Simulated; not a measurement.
Calculated with an electronic-structure code (gas phase, PBE0-D4/def2-TZVP geometries, no zero-point term in ΔE). CCSD(T)/CBS is the MP2 limit (def2-TZVPP, def2-QZVPP) plus CCSD(T) − MP2 in def2-TZVPP, frozen cores. This one scheme is used for every species. Functionals use def2-TZVPP. B3LYP here is the variant with VWN-RPA as its local correlation; programs differ in this. Each species was taken in one conformer, which may not be the lowest.

`C[SiH](F)N[SiH3]` + `C#C[SiH2]F` → `C[SiH](F)[SiH2]F` + `C#CN[SiH3]`  (redistribution)

`C[SiH](F)N[SiH3]`:

Cartesian coordinates in Å:
```
C 0.116 -1.570 -1.003
Si 0.830 -0.793 0.517
F 2.348 -0.397 0.173
N -0.066 0.576 1.026
Si -0.834 1.821 0.103
H -0.910 -1.899 -0.827
H 0.113 -0.872 -1.844
H 0.711 -2.439 -1.293
H 0.908 -1.722 1.671
H -0.033 0.742 2.023
H -0.225 3.153 0.363
H -2.284 1.919 0.423
H -0.674 1.482 -1.332
```

`C#C[SiH2]F`:

```xyz
7

C    -0.508   -0.054    1.897
C    -0.194   -0.023    0.734
Si    0.244    0.052   -1.028
F     1.548   -0.831   -1.281
H    -0.783   -0.084    2.927
H    -0.857   -0.507   -1.841
H     0.550    1.447   -1.408
```

`C[SiH](F)[SiH2]F`:

Cartesian coordinates in Å:
```
C -1.661 0.187 -0.462
Si -0.305 -0.606 0.530
F -0.240 -2.178 0.188
Si 1.810 0.295 0.017
F 1.746 1.881 0.289
H -1.488 0.069 -1.534
H -2.631 -0.251 -0.216
H -1.702 1.257 -0.241
H -0.587 -0.487 1.987
H 2.898 -0.267 0.858
H 2.161 0.098 -1.416
```

`C#CN[SiH3]`:

Cartesian coordinates in Å:
```
C -1.480 1.686 -0.745
C -0.979 0.817 -0.080
N -0.379 -0.153 0.617
Si 1.095 -0.926 0.106
H -1.932 2.454 -1.323
H -0.829 -0.423 1.478
H 1.390 -1.927 1.160
H 0.915 -1.587 -1.210
H 2.199 0.060 -0.002
```

Question: Is it downhill or uphill in electronic energy at CCSD(T)/CBS, and by how much? (An estimate is asked.)

Answer: The calculation gave: Uphill: ΔE = +198.5 kJ/mol.

Question: What do these levels give: B2PLYP, B3LYP, SCS-MP2/def2-TZVPP, HF/def2-QZVPP, SCS-MP2/def2-QZVPP, HF/CBS(def2)? (Estimate.)

Answer: the program gave: B2PLYP 189.3, B3LYP 174.5, SCS-MP2/def2-TZVPP 205.8, HF/def2-QZVPP 198.8, SCS-MP2/def2-QZVPP 206.5, HF/CBS(def2) 199.0 kJ/mol.

Largest T1 diagnostic among the species: 0.012.

The D4 term adds +3.7 kJ/mol with B3LYP and +2.0 kJ/mol with PBE0; it sums over pairs of atoms, weighted by their polarisabilities, and B3LYP, whose exchange is more repulsive, gets the larger term. From PBE to PBE0 (25 % exact exchange), in def2-TZVPP and without D4, ΔE moves by +10.0 kJ/mol.

Wall-clock times of runs on species here (7 to 13 atoms): PBE0-D4/def2-TZVPP single point (4 runs), 2.5 to 3.1 s each on 2 to 4 threads; CCSD(T)/def2-QZVPP single point, 8.5 s on one NVIDIA H100 GPU, with 2 threads; MP2/def2-QZVPP single point (3 runs), 15 to 23 s each on 2 to 4 threads; PBE0-D4/def2-TZVP relaxation (4 runs), 21 to 57 s each on 2 to 4 threads; CCSD(T)/def2-TZVPP single point (4 runs), 44 s to 3.6 min each on 2 to 4 threads; PBE0-D4/def2-TZVP vibrational analysis (3 runs), 92 s to 4.4 min each on 2 to 4 threads. They ran on various AMD EPYC and Arm Neoverse processors (where recorded). Some hosts and some GPUs were shared, so the times are rough. The program was a development build.
